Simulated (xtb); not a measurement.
C$_{5}$H$_{15}$N$_{2}$Si, charge -1, singlet, at a GFN2-xTB geometry (a state made from the parent by changing its charge); GFN1-xTB (xtb 6.7.1).

Here is a job for xtb.
```
$ xtb mol.xyz --gfn 1 --chrg -1 --acc 0.0001 --json

# file mol.xyz
23

C      2.29618440    -1.76606014    -0.47763372
N      0.91914744    -1.41160923    -0.34858901
Si     0.36712297     0.10767999    -0.00712792
C      0.96323174     1.60038230    -1.08888956
C      0.64355278     0.83646948     1.78734513
N     -1.38004612     0.07099562    -0.26720564
C     -2.13866191     1.23304123     0.05475740
C     -2.04811734    -1.12876322     0.11965152
H      2.36682378    -2.78863450    -0.87933118
H      2.87310816    -1.11234416    -1.15891742
H      2.84506939    -1.76258222     0.48383413
H      2.02839579     1.47636324    -1.27434198
H      0.83170217     2.58144812    -0.63537066
H      0.46877905     1.60895134    -2.05679259
H      1.70425429     0.94893872     2.00778353
H      0.23421134     0.15389324     2.53105988
H      0.17454430     1.80750688     1.94527015
H     -2.34818346     1.33069090     1.13959641
H     -1.60315891     2.12202650    -0.26908459
H     -3.11537615     1.21085083    -0.45706184
H     -2.29316955    -1.14988648     1.19928929
H     -2.99394630    -1.24538605    -0.43303819
H     -1.38362305    -1.95547870    -0.10392647
```

Write the output that xtb gives for this input, abridged.


```
   ID    Z sym.   atoms
    1    6 C      1, 4, 5, 7, 8
    2    7 N      2, 6
    3   14 Si     3
    4    1 H      9-23

           -------------------------------------------------
          |                Calculation Setup                |
           -------------------------------------------------

           -------------------------------------------------
          |                 G F N 1 - x T B                 |
           -------------------------------------------------

          ...................................................
          :                      SETUP                      :
          :.................................................:
          :  # basis functions                  68          :
          :  # atomic orbitals                  67          :
          :  # shells                           47          :
          :  # electrons                        50          :
          :  # halogen bonds                     0          :
          :  max. iterations                   250          :
          :  Hamiltonian                  GFN1-xTB          :
          :  restarted?                      false          :
          :  GBSA solvation                  false          :
          :  PC potential                    false          :
          :  electronic temp.          300.0000000     K    :
          :  accuracy                    0.0001000          :
          :  -> integral cutoff          0.6500000E+02      :
          :  -> integral neglect         0.1000000E-11      :
          :  -> SCF convergence          0.1000000E-09 Eh   :
          :  -> wf. convergence          0.2000000E-08 e    :
          :  Broyden damping             0.4000000          :
          :  net charge                         -1          :
          :  unpaired electrons                  0          :
          ...................................................

 iter      E             dE          RMSdq      gap      omega  full diag
   1    -27.3960478 -0.273960E+02  0.783E+00    4.96       0.0  T
   2    -27.4435317 -0.474839E-01  0.475E+00    4.93       1.0  T
   3    -27.4402793  0.325237E-02  0.770E-01    4.92       1.0  T
   4    -27.4459776 -0.569823E-02  0.242E-01    5.00       1.0  T
   5    -27.4472238 -0.124628E-02  0.314E-02    4.93       1.0  T
   6    -27.4472354 -0.115870E-04  0.107E-02    4.94       2.0  T
   7    -27.4472361 -0.712691E-06  0.218E-03    4.94       9.6  T
   8    -27.4472362 -0.216706E-07  0.640E-04    4.94      32.6  T
   9    -27.4472362 -0.306576E-08  0.108E-04    4.94     193.7  T
  10    -27.4472362 -0.104592E-09  0.246E-05    4.94     848.5  T
  11    -27.4472362 -0.333245E-11  0.110E-05    4.94    1890.4  T
  12    -27.4472362 -0.120437E-11  0.254E-06    4.94    8202.0  T
  13    -27.4472362 -0.497380E-13  0.584E-07    4.94   35704.3  T
  14    -27.4472362  0.355271E-14  0.219E-07    4.94   95074.0  T
  15    -27.4472362 -0.710543E-14  0.268E-08    4.94  100000.0  T
  16    -27.4472362 -0.319744E-13  0.282E-09    4.94  100000.0  T
  17    -27.4472362  0.177636E-13  0.350E-10    4.94  100000.0  T

   *** convergence criteria satisfied after 17 iterations ***

         :::::::::::::::::::::::::::::::::::::::::::::::::::::
         ::                     SUMMARY                     ::
         :::::::::::::::::::::::::::::::::::::::::::::::::::::
         :: total energy             -27.128578013045 Eh    ::
         :: gradient norm              0.061557468832 Eh/a0 ::
         :: HOMO-LUMO gap              4.940666466475 eV    ::
         ::.................................................::
         :: SCC energy               -27.447236169473 Eh    ::
         :: -> electrostatic           0.147208538927 Eh    ::
         :: repulsion energy           0.329322671532 Eh    ::
         :: dispersion energy         -0.010664515104 Eh    ::
         :: halogen bond corr.         0.000000000000 Eh    ::
         :: add. restraining           0.000000000000 Eh    ::
         :: total charge              -1.000000000000 e     ::
         :::::::::::::::::::::::::::::::::::::::::::::::::::::

           -------------------------------------------------
          |                Property Printout                |
           -------------------------------------------------

    * Orbital Energies and Occupations

         #    Occupation            Energy/Eh            Energy/eV
      -------------------------------------------------------------
         1        2.0000           -0.5634882             -15.3333
       ...           ...                  ...                  ...
        13        2.0000           -0.3395501              -9.2396
        14        2.0000           -0.3361859              -9.1481
        15        2.0000           -0.3305295              -8.9942
        16        2.0000           -0.3286491              -8.9430
        17        2.0000           -0.3258601              -8.8671
        18        2.0000           -0.3249446              -8.8422
        19        2.0000           -0.3146895              -8.5631
        20        2.0000           -0.2779540              -7.5635
        21        2.0000           -0.2733576              -7.4384
        22        2.0000           -0.2454754              -6.6797
        23        2.0000           -0.1980404              -5.3890
        24        2.0000           -0.1721401              -4.6842
        25        2.0000           -0.1626145              -4.4250 (HOMO)
        26                          0.0189517               0.5157 (LUMO)
        27                          0.0225470               0.6135
        28                          0.0301431               0.8202
        29                          0.0431445               1.1740
        30                          0.0465044               1.2654
        31                          0.0667690               1.8169
        32                          0.0777081               2.1145
        33                          0.0834292               2.2702
        34                          0.0973947               2.6502
        35                          0.1047500               2.8504
        36                          0.1083068               2.9472
       ...                                ...                  ...
        67                          1.7118803              46.5826
      -------------------------------------------------------------
                  HL-Gap            0.1815662 Eh            4.9407 eV
             Fermi-level           -0.0718314 Eh           -1.9546 eV

  Mulliken/CM5 charges         n(s)   n(p)   n(d)
     1C     0.10778  0.03382   0.958  2.934  0.000
     2N    -0.56121 -0.71605   1.477  4.084  0.000
     3Si    0.24720  0.20799   1.071  1.796  0.886
     4C    -0.19292 -0.30557   1.001  3.192  0.000
     5C    -0.19567 -0.30922   1.004  3.191  0.000
     6N    -0.36297 -0.60272   1.450  3.913  0.000
     7C     0.07432 -0.00378   0.973  2.952  0.000
     8C     0.07436 -0.00267   0.974  2.952  0.000
     9H    -0.04796  0.01240   1.048  0.000  0.000
    10H    -0.03297  0.02627   1.033  0.000  0.000
    11H    -0.03731  0.02150   1.037  0.000  0.000
    12H     0.00356  0.05931   0.996  0.000  0.000
    13H    -0.00741  0.04691   1.007  0.000  0.000
    14H     0.00381  0.05974   0.996  0.000  0.000
    15H    -0.00240  0.05196   1.002  0.000  0.000
    16H     0.00212  0.05738   0.998  0.000  0.000
    17H    -0.00662  0.04787   1.007  0.000  0.000
    18H    -0.01656  0.04322   1.017  0.000  0.000
    19H     0.00714  0.07291   0.993  0.000  0.000
    20H    -0.02825  0.03232   1.028  0.000  0.000
    21H    -0.02174  0.03859   1.022  0.000  0.000
    22H    -0.03449  0.02613   1.034  0.000  0.000
    23H     0.02818  0.10170   0.972  0.000  0.000

Wiberg/Mayer (AO) data.
largest (>0.10) Wiberg bond orders for each atom

 ---------------------------------------------------------------------------
     #   Z sym  total        # sym  WBO       # sym  WBO       # sym  WBO
 ---------------------------------------------------------------------------
     1   6 C    3.993 --     2 N    0.985     9 H    0.985    11 H    0.983
                            10 H    0.981
     2   7 N    3.048 --     3 Si   1.840     1 C    0.985
     3  14 Si   5.011 --     2 N    1.840     6 N    1.038     4 C    0.931
                             5 C    0.918
     4   6 C    3.920 --    13 H    0.969    14 H    0.966    12 H    0.964
                             3 Si   0.931
     5   6 C    3.917 --    17 H    0.969    15 H    0.968    16 H    0.966
                             3 Si   0.918
     6   7 N    3.155 --     3 Si   1.038     7 C    0.999     8 C    0.992
     7   6 C    3.992 --     6 N    0.999    19 H    0.983    20 H    0.983
                            18 H    0.979
     8   6 C    3.987 --     6 N    0.992    22 H    0.984    21 H    0.981
                            23 H    0.975
     9   1 H    1.037 --     1 C    0.985
    10   1 H    1.016 --     1 C    0.981
    11   1 H    1.019 --     1 C    0.983
    12   1 H    1.010 --     4 C    0.964
    13   1 H    1.008 --     4 C    0.969
    14   1 H    1.008 --     4 C    0.966
    15   1 H    1.009 --     5 C    0.968
    16   1 H    1.011 --     5 C    0.966
    17   1 H    1.007 --     5 C    0.969
    18   1 H    1.010 --     7 C    0.979
    19   1 H    1.017 --     7 C    0.983
    20   1 H    1.020 --     7 C    0.983
    21   1 H    1.008 --     8 C    0.981
    22   1 H    1.018 --     8 C    0.984
    23   1 H    1.038 --     8 C    0.975
 ---------------------------------------------------------------------------

Topologies differ in total number of bonds
Writing topology from bond orders to xtbtopo.mol

 dipole moment from electron density (au)
     X       Y       Z
  -0.7923   1.4232   0.6527  total (Debye):    4.460

           -------------------------------------------------
          | TOTAL ENERGY              -27.128578013045 Eh   |
          | GRADIENT NORM               0.061557468832 Eh/α |
          | HOMO-LUMO GAP               4.940666466475 eV   |
           -------------------------------------------------

normal termination of xtb
```
